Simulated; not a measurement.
Complexes of W with 0 d electrons: gap (eV) at several levels, gas phase, relaxed structures. Core potentials for W in the def2 sets, no spin–orbit coupling. Names give formal oxidation states. A dash marks a value that wasn't run or was left out as unsound. The structures are stationary points that may keep the symmetry of their start. Remarks come from the PBE and PBE0 runs and from stability tests at other levels; not every state was tested.

| species | state | geometry | PBE-D4/def2-SVP | PBE-D4/def2-TZVP | PBE-D4/def2-TZVPD | PBE0-D4/def2-SVP | PBE0-D4/def2-TZVPD | remarks |
| --- | --- | --- | --- | --- | --- | --- | --- | --- |
| WSMe4 (C4H12SW) | singlet | PBE0-D4/def2-SVP | 1.84 | 1.94 | 1.94 | 3.97 | 4.09 | – |
| WOF4 | singlet | PBE0-D4/def2-SVP | 5.03 | 5.10 | 5.08 | 7.53 | 7.61 | – |
| W(NH)Cl4 (WNCl4H) | singlet | PBE-D4/def2-SVP | 2.11 | 2.13 | 2.11 | 3.98 | 4.02 | restricted SCF unstable in HF |
| WN(NMe2)3 (C6H18N4W) | singlet | PBE-D4/def2-SVP | 3.79 | 3.76 | – | 5.76 | – | restricted SCF unstable in HF |
| W(CH)(NH2)3 (CH7N3W) | singlet | PBE0-D4/def2-SVP | 4.46 | 4.40 | 4.30 | 6.37 | 6.10 | restricted SCF unstable in HF |
| WN(NH2)3 (WN4H6) | singlet | PBE0-D4/def2-SVP | 4.73 | 4.70 | – | 6.94 | – | – |
| W(NH)2(NH2)2 (WN4H6) | singlet | PBE-D4/def2-SVP | 4.19 | 4.18 | 4.13 | 6.33 | 6.22 | – |
| WF6 | singlet | PBE-D4/def2-SVP | 5.14 | 5.25 | 5.24 | 7.71 | 7.86 | – |
| W(CH)(OH)3 (CH4O3W) | singlet | PBE0-D4/def2-SVP | 4.56 | 4.43 | 4.37 | 6.66 | 6.42 | restricted SCF unstable in HF |

(1) Estimate the column for r2SCAN-D4/def2-TZVP.

(1) WSMe4 (C4H12SW) 2.39; WOF4 5.54; W(NH)Cl4 (WNCl4H) 2.42; WN(NMe2)3 (C6H18N4W) 4.10; W(CH)(NH2)3 (CH7N3W) 4.89; WN(NH2)3 (WN4H6) 5.13; W(NH)2(NH2)2 (WN4H6) 4.58; WF6 5.69; W(CH)(OH)3 (CH4O3W) 4.81.

Over the 7 species that have every level, the mean is 3.91 at PBE-D4/def2-SVP, 3.92 at PBE-D4/def2-TZVP, 3.88 at PBE-D4/def2-TZVPD, 4.33 at r2SCAN-D4/def2-TZVP, 6.08 at PBE0-D4/def2-SVP, 6.05 at PBE0-D4/def2-TZVPD. Orbital gaps grow with the share of exact exchange and aren't one observable across functionals.

Cost: 111 timed runs behind this (inputs of 6 to 29 atoms) needed 0.5 to 52 s of wall time each (median 5 s), on 2 to 4 threads of various AMD EPYC, Arm Neoverse and Intel Xeon processors, plus one NVIDIA H100 GPU for 13 of the runs. Of these: PBE-D4/def2-SVP single point (9 runs), 0.5 to 2 s each on 2 to 4 threads, plus one NVIDIA H100 GPU for one of the runs; r2SCAN-D4/def2-TZVP single point (22 runs), 1.4 to 52 s each on 2 to 4 threads, plus one NVIDIA H100 GPU for 2 of the runs. This isn't a like-for-like benchmark. The hosts and some GPUs were shared, so the times are rough. The program was a development build.
